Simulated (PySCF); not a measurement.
Task: Give a PBE0-D3(BJ)/def2-SVP geometry of `[GeH2]([C](=O)N)[CH3]`.

Result: 
```
atom  x, y, z in Å
C1    -1.9133    0.1928    0.5573
Ge2   -0.5067   -0.2290   -0.7149
C3     1.1787   -0.2897    0.3610
N4     2.3078    0.2201   -0.1886
O5     1.1429   -0.7933    1.4657
H6    -2.9111   -0.0094    0.1441
H7    -1.8559    1.2492    0.8554
H8    -1.7529   -0.4309    1.4486
H9    -0.4115    0.8052   -1.8629
H10   -0.7084   -1.6240   -1.3363
H11    3.1676    0.2015    0.3504
H12    2.3022    0.6789   -1.0881
```

Any rigid rotation of these coordinates is as good. Atoms count from 1 in this order. N4 (nitrogen bound to a carbonyl carbon) is planar (angles 121.8°, 119.1° and 118.9°, sum 359.8°, 0.03 Å off the plane of its three neighbours). Ge2 (germanium bonded to 2 C and 2 H) is distorted tetrahedral (angles from 105.3° to 112.6°). The 2 C–Ge bonds span 1.943 Å (C1–Ge2, drawn single) to 2.000 Å (Ge2–C3, drawn single), a spread of 0.057 Å.

Bonds between heavy atoms (Å): C1–Ge2 1.943, Ge2–C3 2.000, C3–N4 1.355, C3=O5 1.215.

Computed with PBE0-D3(BJ)/def2-SVP geometry optimisation, gas phase in PySCF 2.14.0.

Point group: C1 (no symmetry element, even within 0.4 Å). PBE0-D3(BJ)/def2-SVP frequencies: not computed here. One conformer, not necessarily the lowest (C1–Ge2–C3–N4 -141°, Ge2–C3–N4–H 180° and 4°).

Time and hardware: the PBE0-D3(BJ)/def2-SVP geometry optimisation behind this (12 atoms in its input) needed 62 s on one thread of Arm Neoverse V2, with a peak memory of 0.52 GiB. The host was shared, so the time is rough.
